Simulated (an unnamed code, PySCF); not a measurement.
C4H2Cl3F, SMILES C=C=C(Cl)C(F)(Cl)Cl. Atoms are numbered in the order given.

```xyz
10

C      3.2352    -0.0495    -0.5230
C      1.9734    -0.2626    -0.2641
C      0.7069    -0.4754    -0.0044
Cl     0.1035    -2.0429     0.4646
C     -0.3192     0.6322    -0.0955
F      0.2837     1.7749    -0.4646
Cl    -1.1026     0.9024     1.4982
Cl    -1.5698     0.2377    -1.3231
H      3.9334     0.2572     0.2646
H      3.6354    -0.1670    -1.5368
```
Charge 0, spin multiplicity 1.

The structure is a stationary point at B3LYP-D3(BJ)/def2-SVP. This is a generated structure with no PubChem entry under its InChIKey; it may be hypothetical. Other conformers were not sampled.

Two levels are set side by side: PBE-D3(BJ)/def2-SVP (unnamed code) and B3LYP-D3(BJ)/def2-SVP (unnamed code). Each level has its own optimised geometry; the coordinates shown are those of the second. Frequencies come from the Hessian of PySCF at each geometry. Differences are taken from unrounded values.

```json
[
 {"quantity": "mean bond length (Å)", "B3LYP-D3(BJ)": "1.445"},
 {"quantity": "bond C1–C2 (Å)", "B3LYP-D3(BJ)": "1.306"},
 {"quantity": "bond C2–C3 (Å)", "B3LYP-D3(BJ)": "1.310"},
 {"quantity": "bond C3–Cl4 (Å)", "B3LYP-D3(BJ)": "1.744"},
 {"quantity": "bond C3–C5 (Å)", "B3LYP-D3(BJ)": "1.513"},
 {"quantity": "bond C5–F6 (Å)", "B3LYP-D3(BJ)": "1.344"},
 {"quantity": "bond C5–Cl7 (Å)", "B3LYP-D3(BJ)": "1.796"},
 {"quantity": "bond C5–Cl8 (Å)", "B3LYP-D3(BJ)": "1.796"},
 {"quantity": "bond C1–H9 (Å)", "B3LYP-D3(BJ)": "1.096"},
 {"quantity": "bond C1–H10 (Å)", "B3LYP-D3(BJ)": "1.096"},
 {"quantity": "highest harmonic wavenumber (cm⁻¹)", "B3LYP-D3(BJ)": "3205"},
 {"quantity": "mean harmonic wavenumber (cm⁻¹)", "B3LYP-D3(BJ)": "886"},
 {"quantity": "zero-point energy (kcal/mol)", "B3LYP-D3(BJ)": "30.40"}
]
```

Problem. What does PBE-D3(BJ) give, and how far is it from B3LYP-D3(BJ)? (Estimate from the structure and the level; the computed values follow.)

Solution. 
```json
[
 {"quantity": "mean bond length (Å)", "PBE-D3(BJ)": "1.450", "PBE-D3(BJ) minus B3LYP-D3(BJ)": "0.006"},
 {"quantity": "bond C1–C2 (Å)", "PBE-D3(BJ)": "1.313", "PBE-D3(BJ) minus B3LYP-D3(BJ)": "0.008"},
 {"quantity": "bond C2–C3 (Å)", "PBE-D3(BJ)": "1.320", "PBE-D3(BJ) minus B3LYP-D3(BJ)": "0.010"},
 {"quantity": "bond C3–Cl4 (Å)", "PBE-D3(BJ)": "1.742", "PBE-D3(BJ) minus B3LYP-D3(BJ)": "-0.002"},
 {"quantity": "bond C3–C5 (Å)", "PBE-D3(BJ)": "1.516", "PBE-D3(BJ) minus B3LYP-D3(BJ)": "0.004"},
 {"quantity": "bond C5–F6 (Å)", "PBE-D3(BJ)": "1.350", "PBE-D3(BJ) minus B3LYP-D3(BJ)": "0.006"},
 {"quantity": "bond C5–Cl7 (Å)", "PBE-D3(BJ)": "1.801", "PBE-D3(BJ) minus B3LYP-D3(BJ)": "0.005"},
 {"quantity": "bond C5–Cl8 (Å)", "PBE-D3(BJ)": "1.801", "PBE-D3(BJ) minus B3LYP-D3(BJ)": "0.005"},
 {"quantity": "bond C1–H9 (Å)", "PBE-D3(BJ)": "1.104", "PBE-D3(BJ) minus B3LYP-D3(BJ)": "0.008"},
 {"quantity": "bond C1–H10 (Å)", "PBE-D3(BJ)": "1.104", "PBE-D3(BJ) minus B3LYP-D3(BJ)": "0.008"},
 {"quantity": "highest harmonic wavenumber (cm⁻¹)", "PBE-D3(BJ)": "3137", "PBE-D3(BJ) minus B3LYP-D3(BJ)": "-68"},
 {"quantity": "mean harmonic wavenumber (cm⁻¹)", "PBE-D3(BJ)": "859", "PBE-D3(BJ) minus B3LYP-D3(BJ)": "-27"},
 {"quantity": "zero-point energy (kcal/mol)", "PBE-D3(BJ)": "29.48", "PBE-D3(BJ) minus B3LYP-D3(BJ)": "-0.93"}
]
```

Exact exchange shortens and stiffens bonds; PBE has none. Differences between two approximate levels are no errors against the true value.
